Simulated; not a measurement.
Input:

Input:
```yaml
crystal:
  periodic: [false, false, false]
  atoms:
    - {symbol: Li, position_ang: [-0.00000000, -0.00000000, -1.81701305]}
    - {symbol: Cl, position_ang: [0.00000000, 0.00000000, 0.32064936]}
basis:
  gaussian:
    orbitals: def2-TZVPD
hamiltonian:
  xc: {name: B2PLYP}
total_charge: -1
magnetization: {spin_polarized: true, initial_magnetization: 1}
correlation: {electrons: outside_noble_gas}
```

Which total energy does the run end on?

-467.68430 Eh (B2PLYP/def2-TZVPD). The basis has 63 functions.
